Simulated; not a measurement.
Reaction (formal exchange of groups at a C–B bond): `CSCB(N)F` + `[SnH4]` → `CS[CH2][SnH3]` + `NBF`

Program: an electronic-structure code. Geometries: PBE0-D4/def2-TZVP. ΔE: electronic, gas phase. CCSD(T)/CBS adds triple-zeta CCSD(T) − MP2 to the extrapolated MP2 energy (def2 sets, frozen cores). This one scheme is used for every species. Functionals use def2-TZVPP. B3LYP here is the variant with VWN-RPA as its local correlation; programs differ in this. Elements past krypton have def2 core potentials. For Sn outer-core shells are correlated without core-valence functions, which leaves a few kJ/mol of doubt a bond. Each species was taken in one conformer, which may not be the lowest.

```
             level  ΔE (kcal/mol)  difference from CCSD(T)/CBS
            PBE-D4            7.1                          2.4
         r2SCAN-D4            7.8                          3.1
           PBE0-D4            7.7                          3.0
          B3LYP-D4            6.8                          2.1
           ωB97X-V            7.5                          2.8
           ωB97M-V            7.6                          2.9
            r2SCAN            7.8                          3.1
              PBE0            7.6                          2.9
     HF/def2-TZVPP            7.5                          2.8
   CCSD/def2-TZVPP            6.4                          1.7
CCSD(T)/def2-TZVPP            6.1                          1.4
     HF/def2-QZVPP            7.2                          2.5
    MP2/def2-QZVPP            3.6                         -1.1
SCS-MP2/def2-QZVPP            3.9                         -0.8
     MP2/CBS(def2)            3.1                         -1.6
    CCSD/CBS(def2)            5.0                          0.3
       CCSD(T)/CBS            4.7                            0
```

Largest T1 diagnostic among the species: 0.013.

In def2-TZVPP, CCSD(T) changes the Hartree–Fock value by −1.4 kcal/mol (the triples alone add −0.3 kcal/mol) and MP2 changes it by −3.0 kcal/mol.

CCSD(T)/CBS has its own doubt, a few kJ/mol and more with outer-core shells, so smaller differences from it don't rank the levels.

Wall times of runs on species here (5 to 13 atoms): PBE-D4/def2-TZVPP single point (4 runs), 0.45 to 2.5 s each on 2 to 4 threads, plus one NVIDIA H100 GPU for one of the runs; B3LYP-D4/def2-TZVPP single point (4 runs), 0.6 to 7 s each on 2 to 4 threads, plus one NVIDIA H100 GPU for one of the runs; wB97M-V/def2-TZVPP single point (4 runs), 1.6 to 11 s each on 2 to 4 threads, plus one NVIDIA H100 GPU for one of the runs; CCSD(T)/def2-QZVPP single point (2 runs), 3.9 s to 2.8 min each on 2 threads, plus one NVIDIA H100 GPU for one of the runs. They ran on AMD EPYC 7R13 or Arm Neoverse V2 (where recorded). Some hosts and some GPUs were shared, so the times are rough. The program was a development build.
